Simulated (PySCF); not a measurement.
A GIAO shielding run with PySCF (density fitting, non-relativistic, gas phase) on SMILES N(=C)C1=CCO[SiH2]C(=O)C1, C$_{6}$H$_{9}$NO$_{2}$Si:

```
$ OMP_NUM_THREADS=1 python probes_run.py task.json out

{"job": {"kind": "nmr", "xc": "PBE0", "basis": "pcSseg-1"}, "charge": 0, "multiplicity": 1}
C      2.991494    -0.421959     0.710265
N      1.795021    -0.794679     0.705343
C      0.803330    -0.236860    -0.074970
C      0.562899     1.082079    -0.081186
C     -0.601821     1.729208    -0.767654
O     -1.861354     1.220983    -0.399354
Si    -2.274710     0.052463     0.641481
C     -1.284274    -1.531272     0.170226
O     -1.558502    -2.651467     0.521779
C     -0.079614    -1.256299    -0.731605
H      3.400740     0.345557     0.047936
H      3.671829    -0.897281     1.401551
H      1.218235     1.736389     0.475350
H     -0.606339     2.802841    -0.550284
H     -0.517558     1.605965    -1.858391
H     -3.683978    -0.077621     0.317873
H     -1.992794     0.346562     2.047435
H     -0.462618    -0.862958    -1.675283
H      0.470210    -2.182401    -0.907974
```

Hardware: 1 thread of an Arm Neoverse V2, shared host. The job also computes population analyses, field gradients, ring-centre shieldings.

**Question.** How large is the calculation?

**Answer.** 82 electrons, 222 basis functions and 1167 auxiliary functions.

**Question.** How long does it take, and how much memory does it need?

**Answer.** 50 s of wall time, with 15 SCF cycles and 5 response iterations; peak memory 1.1 GiB. Times on a shared host scatter by some tens of per cent.
